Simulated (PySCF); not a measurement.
A side-by-side comparison of computed properties.

First species: C3H12OSi2.
SMILES: `CC(C)[SiH2]O[SiH3]`

Second species: C4H7GaO2.
Atom-mapped SMILES: `[CH3:1][C:2]1=[CH:3][O:4][GaH2-:5][O+:6]=[CH:7]1` (hydrogens: H8, H9, H10 on C1; H11 on C3; H12, H13 on Ga5; H14 on C7)

Levels: CAM-B3LYP/def2-SVPD for dipole moment, HOMO energy, LUMO energy, HOMO–LUMO gap, static isotropic polarisability and electronic spatial extent ⟨r²⟩ about the centre of nuclear charge; TDDFT CAM-B3LYP/def2-SVPD for lowest singlet excitation; TDA CAM-B3LYP/def2-SVPD for lowest triplet excitation (Tamm–Dancoff); ΔSCF CAM-B3LYP/def2-SVPD for vertical ionisation energy; PBE0-D3(BJ)/def2-SVP for rotational constant A and rotational constant C. Geometries: PBE0-D3(BJ)/def2-SVP. All species are isolated and taken at one optimised geometry, non-relativistic unless stated; the electronic structure was computed with PySCF and density fitting.

The conformers computed, where there is a choice (atom-mapped SMILES and torsion angles):
- `[CH3:1][CH:2]([CH3:3])[SiH2:4][O:5][SiH3:6]`: C1–C2–Si4–O5 57°

Values for the first species:

```
Dipole moment                                                     : 0.96 D
HOMO energy                                                       : -9.22 eV
LUMO energy                                                       : 0.92 eV
HOMO–LUMO gap                                                     : 10.14 eV
Lowest singlet excitation                                         : 7.09 eV
Lowest triplet excitation (Tamm–Dancoff)                          : 6.83 eV
Static isotropic polarisability                                   : 93.3 au
Vertical ionisation energy                                        : 9.89 eV
Electronic spatial extent ⟨r²⟩ about the centre of nuclear charge : 1311 bohr²
Rotational constant A                                             : 4.450 GHz
Rotational constant C                                             : 0.940 GHz
```

Q: Estimate the same properties for the second species, and the change in each.

A: 
```json
{"property": "dipole moment", "first": "0.96 D", "second": "3.41 D", "second less first": "+2.45 D"}
{"property": "HOMO energy", "first": "-9.22 eV", "second": "-8.19 eV", "second less first": "+1.03 eV"}
{"property": "LUMO energy", "first": "0.92 eV", "second": "-1.05 eV", "second less first": "-1.97 eV"}
{"property": "HOMO–LUMO gap", "first": "10.14 eV", "second": "7.14 eV", "second less first": "-3.00 eV"}
{"property": "lowest singlet excitation", "first": "7.09 eV", "second": "4.24 eV", "second less first": "-2.85 eV"}
{"property": "lowest triplet excitation (Tamm–Dancoff)", "first": "6.83 eV", "second": "2.59 eV", "second less first": "-4.24 eV"}
{"property": "static isotropic polarisability", "first": "93.3 au", "second": "83.2 au", "second less first": "-10.1 au"}
{"property": "vertical ionisation energy", "first": "9.89 eV", "second": "8.89 eV", "second less first": "-1.00 eV"}
{"property": "electronic spatial extent ⟨r²⟩ about the centre of nuclear charge", "first": "1311 bohr²", "second": "1163 bohr²", "second less first": "-148 bohr²"}
{"property": "rotational constant A", "first": "4.450 GHz", "second": "4.396 GHz", "second less first": "-0.054 GHz"}
{"property": "rotational constant C", "first": "0.940 GHz", "second": "0.967 GHz", "second less first": "+0.027 GHz"}
```

On the first: The principal polarisabilities are 83.1, 92.1 and 104.6 au; their mean is the isotropic value. The 10 singlets span 7.09 to 8.61 eV, and their oscillator strengths add up to 0.40.

On the second: The 10 singlets span 4.24 to 7.54 eV, and their oscillator strengths add up to 0.23. The polarisability is 12.33 Å³ as a volume (1 au = 0.148185 Å³), or 1.07 au for each of the 78 electrons. The calculation is non-relativistic and has no spin–orbit coupling, an omission that weighs most on gallium.

Wall-clock times with 14 to 18 atoms in the input: PBE0-D3(BJ)/def2-SVP geometry optimisation (2 runs), 96 s to 2.5 min each; TDDFT CAM-B3LYP/def2-SVPD (2 runs), 3.7 to 4.8 min each. They ran on one thread of AMD EPYC or Arm Neoverse N1. The times give a sense of scale, and aren't a controlled comparison. The hosts were shared, so the times are rough.
